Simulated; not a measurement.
Input (SVWN5/def2-TZVPD):

Input:
```yaml
crystal:
  periodic: [false, false, false]
  atoms:
    - {symbol: B, position_ang: [0.69591944, 0.23306312, -0.11186508]}
    - {symbol: O, position_ang: [1.07728501, 1.42157826, 0.29926586]}
    - {symbol: C, position_ang: [-0.26658478, -0.93430802, 0.03338347]}
    - {symbol: O, position_ang: [-1.40394228, -0.85576297, -0.44604390]}
    - {symbol: H, position_ang: [0.63242677, 1.80210014, 1.07246661]}
    - {symbol: H, position_ang: [0.10074296, -1.88809008, 0.46078218]}
basis:
  gaussian:
    orbitals: def2-TZVPD
hamiltonian:
  xc: {name: SVWN5}
magnetization: {spin_polarized: true, initial_magnetization: 1}
output: {forces: true}
```

Output:

```
Functional definition: SVWN5
integrals: 0.06 GiB planned
809 factors; their error is unknown
mean field: 0.69 GiB planned
mean field evaluation 1: about -5782.2065 eV, gradient 5.6e1 eV
mean field evaluation 2: about -5643.0923 eV, gradient 1.6e2 eV
mean field evaluation 4: about -5792.5404 eV, gradient 2.4e1 eV
mean field evaluation 8: about -5794.6393 eV, gradient 4.0e-1 eV
mean field evaluation 16: about -5794.6265 eV, gradient 3.9e-4 eV
mean field -5794.62651319 eV, -212.9485966208 hartree, gradient 2.3e-5 eV, S^2 0.754393; 1 other end points of the search recorded, 0 dependent functions left out
the calculation of the forces begins
reference -5794.62656600 eV, -212.9485985617 hartree; 15, 14 occupied and 157, 158 virtual orbitals, 809 factors
Total energy: -5794.62656600 eV, -212.9485985617 hartree
Atom 0 at     0.695919     0.233063    -0.111865 Å, force    -0.118377     0.188546     0.249124 eV/Å
Atom 1 at     1.077285     1.421578     0.299266 Å, force     0.131103    -0.523573    -0.604878 eV/Å
Atom 2 at    -0.266585    -0.934308     0.033383 Å, force     0.135020     0.310623    -0.211741 eV/Å
Atom 3 at    -1.403942    -0.855763    -0.446044 Å, force    -0.071629     0.128470    -0.036218 eV/Å
Atom 4 at     0.632427     1.802100     1.072467 Å, force    -0.223308     0.225849     0.427713 eV/Å
Atom 5 at     0.100743    -1.888090     0.460782 Å, force     0.147190    -0.329914     0.176000 eV/Å
Dipole moment:     0.434053     0.352604     0.519407 e Å
```

It need not be the lowest isomer of its formula.
